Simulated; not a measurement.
Reactions of `O[SiH2]P[SiH3]`.

Isolated molecules relaxed with PBE0-D4/def2-TZVP; ΔE leaves out vibrations. CBS: MP2 limit from def2 TZ/QZ plus the TZ coupled-cluster correction, frozen cores. This one scheme is used for every species, atoms too. Functionals use def2-TZVPP. No spin–orbit coupling; open shells (•) take unrestricted orbitals. Spin–orbit coupling would lower the free atoms: a little for O, Si. Each species was taken in one conformer, which may not be the lowest.

```csv
reaction,CCSD(T)/CBS(def2) (kJ/mol)
`O[SiH2]P[SiH3]` → 7 H• + O• + P• + 2 Si•,3412
`O[SiH2]P[SiH3]` + `O[SiH2][SiH3]` → `O[SiH2]O[SiH2][SiH3]` + `[SiH3]P`,-101
`O[SiH2]P[SiH3]` + `OCS` → `O[SiH2]OCS` + `[SiH3]P`,-94
`O[SiH2]P[SiH3]` + H₂ → `[SiH3]P` + silanol,14
`O[SiH2]P[SiH3]` + `C=N` → `C=NP[SiH3]` + silanol,65
`O[SiH2]P[SiH3]` + `O[SiH2]F` → `O[SiH2]O[SiH2]F` + `[SiH3]P`,?
`O[SiH2]P[SiH3]` + `[SiH3][SiH2]S` → `O[SiH2]S[SiH2][SiH3]` + `[SiH3]P`,?
`O[SiH2]P[SiH3]` + H–F → `F[SiH2]P[SiH3]` + H₂O,?
`O[SiH2]P[SiH3]` + H₂O → `OP[SiH3]` + silanol,67
```

Question: Fill in the missing values. (Estimate.)

Answer: Computed: `O[SiH2]P[SiH3]` + `O[SiH2]F` → `O[SiH2]O[SiH2]F` + `[SiH3]P`: -97.5 kJ/mol; `O[SiH2]P[SiH3]` + `[SiH3][SiH2]S` → `O[SiH2]S[SiH2][SiH3]` + `[SiH3]P`: -45.1 kJ/mol; `O[SiH2]P[SiH3]` + H–F → `F[SiH2]P[SiH3]` + H₂O: -38.4 kJ/mol.

Largest T1 diagnostic: 0.015, for `C=NP[SiH3]`.

Wall-clock times of runs on species here (2 to 13 atoms): PBE0-D4/def2-TZVPP single point (18 runs), 0.05 to 19 s each; PBE0-D4/def2-TZVP vibrational analysis (14 runs), 0.15 s to 5.7 min each. They ran on 2 to 4 threads of various AMD EPYC, Arm Neoverse and Intel Xeon processors (where recorded). Some hosts were shared, so the times are rough. The program was a development build.
